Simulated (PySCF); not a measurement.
# Finite-field polarisability of Zn²⁺ (zinc, charge +2)

[Ar] 3d10, closed-shell 1S. Computed with PySCF 2.14 in x2c-TZVPPall with one added diffuse shell each of s, p, d, f type (7s6p5d3f1g, 80 functions), with scalar relativity by spin-free X2C-1e. Frozen: [Ar]. Energy changes in a uniform field (μhartree):

```
axis  F (au)        HF       MP2      CCSD   CCSD(T)
   x  0.0093   -99.424  -117.172  -110.631  -113.356
   x  0.0186  -397.810  -468.886  -442.692  -453.613
```

**Question.** Derive α along x at CCSD(T) from the two fields.

**Answer.** With ΔE = −αF²/2 − γF⁴/24, α = −(16 ΔE(F) − ΔE(2F))/(6F²) = 2.621 bohr³.

**Question.** And the mean polarisability at each level?

**Answer.** HF 2.299, MP2 2.709, CCSD 2.558, CCSD(T) 2.621 bohr³.
